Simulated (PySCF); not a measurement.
A mixed set of molecules. Computed, not measured: PySCF 2.14.0, density-fitted response routines, TDDFT wB97X-D/def2-SVPD, vertical, gas phase, core orbitals frozen in the response. Geometries: GFN2-xTB; one conformer of each isolated species. Triplets are in the Tamm–Dancoff approximation. 'Strongest' means the level of largest summed f among the lowest 8 singlets; it needn't be the same kind of state in each.

**Question.** Rank by computed lowest singlet excitation energy, lowest first.
A. `NC1CCCCC1`
B. `Cc1cccs1`
C. `CC#C[Si@](C)(F)Cl`
D. `P#CC1CCC1`

**Answer.** D (4.25 eV), B (5.65 eV), C (5.99 eV), A (6.60 eV).

| SMILES | S1 (eV) | HOMO (eV) | f (S1) | LUMO (eV) | f (strongest) | gap (eV) | S1 mainly |
| --- | --- | --- | --- | --- | --- | --- | --- |
| P#CC1CCC1 | 4.25 | -9.07 | 0.000 | 0.77 | 0.73 | 9.84 | H-1→L (51%) |
| Cc1cccs1 | 5.65 | -8.38 | 0.118 | 1.38 | 0.12 | 9.76 | H→L (96%) |
| CC#C[Si@](C)(F)Cl | 5.99 | -9.99 | 0.000 | 1.51 | 1.01 | 11.50 | H→L (66%) |
| NC1CCCCC1 | 6.60 | -8.62 | 0.032 | 2.47 | 0.03 | 11.09 | H→L (40%) |

H and L stand for HOMO and LUMO.

Timing: 4 timed runs behind this (TDDFT wB97X-D/def2-SVPD; inputs of 12 to 20 atoms) took 16 to 76 s of wall time each, on one thread of Arm Neoverse V1 (where recorded). Some hosts were shared, so the times are rough.
